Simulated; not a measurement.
Reaction (substitution at a C–Zn bond): `C[CH2][Zn][F]` + `CCN` → diethylamine + `[F][ZnH]`

Calculated with an electronic-structure code (gas phase, PBE0-D4/def2-TZVP geometries, no zero-point term in ΔE). CCSD(T)/CBS adds triple-zeta CCSD(T) − MP2 to the extrapolated MP2 energy (def2 sets, frozen cores). DFT in def2-TZVPP. Scalar relativity is left out up to krypton. Each species was taken in one conformer, which may not be the lowest.

```json
{"level": "B97M-V", "ΔE (kJ/mol)": "27.1"}
{"level": "BHLYP-D4", "ΔE (kJ/mol)": "29.1"}
{"level": "CCSD(T)/def2-SVP", "ΔE (kJ/mol)": "22.1"}
{"level": "MP2/CBS(def2)", "ΔE (kJ/mol)": "44.3"}
```

What does CCSD(T)/CBS give? (An estimate is asked.)

The program gave: +38.0 kJ/mol. The listed levels differ from it by -10.9, -8.9, -15.9, 6.3 kJ/mol.

Largest T1 diagnostic among the species: 0.018.

The D4 term adds −6.2 kJ/mol with B3LYP and −3.7 kJ/mol with PBE0; it sums over pairs of atoms, weighted by their polarisabilities, and B3LYP, whose exchange is more repulsive, gets the larger term. From BLYP to BHLYP (50 % exact exchange), in def2-TZVPP and without D4, ΔE moves by −12.3 kJ/mol.

B3LYP here is the variant with VWN-RPA as its local correlation; programs differ in this.

CCSD(T)/CBS has its own doubt, a few kJ/mol, so smaller differences from it don't rank the levels.

Wall times of runs on species here (3 to 16 atoms): BHLYP-D4/def2-TZVPP single point (4 runs), 1 to 3.9 s each; CCSD(T)/def2-TZVPP single point (2 runs), 19 s to 18 min each. They ran on 2 to 4 threads of various AMD EPYC and Arm Neoverse processors (where recorded). Some hosts were shared with other jobs. The program was a development build.
